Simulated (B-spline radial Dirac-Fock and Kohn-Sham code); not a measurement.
## L-shell conversion coefficients of Th against transition energy

These are calculated numbers from a B-spline atomic structure program; the model is a Dirac-Hartree-Slater potential of the neutral atom with a Latter tail (no hole, which puts coefficients of high multipoles low close above an edge), finite nucleus with surface currents. Subshells within 1 keV of threshold and pair formation are left out.

```
energy (keV)        E3        E5        M1       M2        M3        M4
        21.5  1.39e+06  2.00e+08       268    48200  1.04e+07  7.22e+08
        24.8    612000  1.50e+08       175    24500  4.07e+06  2.47e+08
        27.7    324000  9.90e+07       126    14500  1.98e+06  1.08e+08
          50     10800  3.58e+06      22.0      944     46700  1.43e+06
        60.6      3610  1.02e+06      12.5      398     14400    364000
        65.3      2360    623000      10.1      285      9190    215000
         100       215     34800      2.91     45.1       770     11600
         200      5.10       324     0.399     2.75      19.6       144
         203      4.72       293     0.383     2.60      18.2       132
         294     0.738      27.3     0.136    0.658      3.16      16.1
         335     0.397      12.2    0.0946    0.415      1.77      8.00
         375     0.236      6.21    0.0694    0.280      1.09      4.46
         425     0.136      2.99    0.0493    0.183     0.644      2.38
         500    0.0682      1.20    0.0317    0.107     0.335      1.09
         715    0.0174     0.189    0.0121   0.0349    0.0873     0.222
         864   0.00920    0.0780   0.00730   0.0199    0.0451     0.103
         935   0.00716    0.0551   0.00592   0.0158    0.0346    0.0755
         995   0.00592    0.0422   0.00502   0.0132    0.0282    0.0596
        1000   0.00583    0.0414   0.00495   0.0130    0.0277    0.0585
        1020   0.00550    0.0381   0.00470   0.0123    0.0260    0.0543
        1300   0.00277    0.0147   0.00247  0.00625    0.0121    0.0228
        1490   0.00194   0.00897   0.00172  0.00432   0.00805    0.0144
        1920   0.00104   0.00390  0.000874  0.00221   0.00389   0.00643
        2000  0.000947   0.00344  0.000784  0.00198   0.00347   0.00568
        2120  0.000828   0.00289  0.000671  0.00171   0.00295   0.00477
```

Task: How fast do they fall between 1920 and 2120 keV?

Result: As powers of the energy: E3 E^-2.32, E5 E^-3.03, M1 E^-2.68, M2 E^-2.59, M3 E^-2.77, M4 E^-3.01.
